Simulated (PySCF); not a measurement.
Isomers of C8H7ClO2, one GFN2-xTB conformer each. Single-point energies are computed at PBE0/pcSseg-1 (PySCF, gas phase, no added dispersion term), electronic only.

Question: Rank them by PBE0/pcSseg-1 energy, lowest first (kcal/mol).
A. `[O:1]=[C:2]([Cl:3])[c:4]1[cH:5][c:6]([CH:7]2[CH2:8][CH2:9]2)[cH:10][o:11]1` with O1–C2–C4–C5 2°, C5–C6–C7–C8 147°
B. `[CH3:1][O:2][c:3]1[cH:4][cH:5][cH:6][cH:7][c:8]1[C:9](=[O:10])[Cl:11]` with C1–O2–C3–C4 2°, C7–C8–C9–O10 -179°
C. `[CH3:1][O:2][c:3]1[cH:4][cH:5][cH:6][c:7]([C:8](=[O:9])[Cl:10])[cH:11]1` with C1–O2–C3–C4 0°, C6–C7–C8–O9 0° (3-methoxybenzoyl chloride)
D. `[CH3:1][O:2][c:3]1[cH:4][cH:5][c:6]([C:7](=[O:8])[Cl:9])[cH:10][cH:11]1` with C1–O2–C3–C4 180°, C5–C6–C7–O8 180°

Answer: D (0.0), C (2.5), B (5.9), A (27.8).

As drawn, the highest has a three-membered ring, which the lowest lacks. Neighbours under 2.5 kcal/mol apart (COc1ccc(C(=O)Cl)cc1 and COc1cccc(C(=O)Cl)c1) can change places with a better method, another conformer or zero-point energy. GFN2-xTB itself gives, in the same order: 0.0, 2.0, 3.3, 12.4. Both levels put the same isomer lowest; measured from each level's own lowest isomer, the values differ by up to 15.4 kcal/mol (O=C(Cl)c1cc(C2CC2)co1: 12.4 against 27.8).

Question: Which frontier levels, dipoles and rotational constants go with these structures?

Answer: 
```csv
SMILES,"HOMO (eV, PBE0/pcSseg-1)",LUMO (eV),dipole (D),"A, B, C (MHz)"
COc1ccc(C(=O)Cl)cc1,-7.22,-1.91,5.50,"2949, 457.6, 397.1"
COc1cccc(C(=O)Cl)c1,-7.06,-2.13,5.56,"1826, 577.1, 439.7"
COc1ccccc1C(=O)Cl,-7.13,-1.98,5.32,"1385, 810.7, 513.1"
O=C(Cl)c1cc(C2CC2)co1,-7.20,-2.07,5.36,"3171, 442.5, 400.5"
```

Run times: 4 timed runs behind this (PBE0/pcSseg-1 NMR shielding; inputs of 18 atoms) took 49 s to 1.8 min of wall time each, on one thread of Arm Neoverse V1 (where recorded). Some hosts were shared, so the times are rough.
